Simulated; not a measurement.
Results of a calculation; reference values are marked as such.
Correlation energies from several functionals, in hartree. Species: Sn2+ [Kr] 4d10 5s2; Lu2+ [Xe] 4f14 6s1; Kr [Kr]; Ac2+ [Rn] 7s1. Level of theory: non-relativistic Kohn-Sham, r2SCAN, spin-polarised, spherical densities, point nucleus; meta-GGA in the generalised Kohn-Sham scheme (a radial shooting solver on a logarithmic mesh with Libxc functionals). Every spin shell is full or empty, so the densities are truly spherical. Functionals are evaluated on that one density, not self-consistently.

functional     Sn2+     Lu2+       Kr     Ac2+
PW92        -4.6738  -7.1398  -3.2695  -9.2112
VWN5        -4.6943  -7.1699  -3.2842  -9.2475
PZ          -4.6723  -7.1434  -3.2677  -9.2223
Wigner      -2.5802  -3.7150  -1.9088  -4.6885
Chachiyo    -4.6132  -7.0595  -3.2219  -9.1150
PBE         -2.5984  -4.1421  -1.7660  -5.4389
LYP         -2.4751  -3.7339  -1.7494  -4.7558
PW91        -2.8097  -4.4535  -1.9133  -5.8349
AM05        -4.3547  -6.7108  -3.0218  -8.6942
OP (B88)    -2.4046  -3.6535  -1.6897  -4.6674
TPSS        -2.6012  -4.1401  -1.7695  -5.4346
SCAN        -2.5934  -4.1998  -1.7586  -5.4709
r2SCAN      -2.6083  -4.2164  -1.7723  -5.4913
B95         -3.1792  -5.1483  -2.1126  -6.7933
Tao-Mo      -2.5119  -4.0445  -1.6871  -5.3216

Timing: 4 timed runs behind this took 0.29 to 0.43 s of wall time each, on one thread (processor not recorded).
